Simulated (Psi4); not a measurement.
The Psi4 input:
```
memory 2 GB

molecule {
-1 1
C    -0.02533349   -0.75783853    0.94342053
C    -0.00802865    0.60486190    0.84022569
C     0.00230685   -0.80474510   -0.64553953
C     0.01991368    0.73726238   -0.65092230
H    -0.01158461    1.42895093    1.56860418
H    -0.88380700   -1.24413323   -1.13304446
H     0.89493994   -1.26433309   -1.10150643
H     0.92355016    1.19102984   -1.11280146
H    -0.85624889    1.21124164   -1.14435815
}

set {
  basis pcseg-2
}

energy('scf')
print_variables()
```

Task: Estimate the nuclear repulsion energy that HF/pcseg-2 (Psi4 1.11) returns for this input.

Result: 104.7868 Eh

Task: Predict the number of basis functions from HF/pcseg-2.

Result: 190

Task: Predict the total energy from HF/pcseg-2.

Result: -154.277325 Ha

A gas-phase anion may not be bound at this level; its values then depend on the basis.
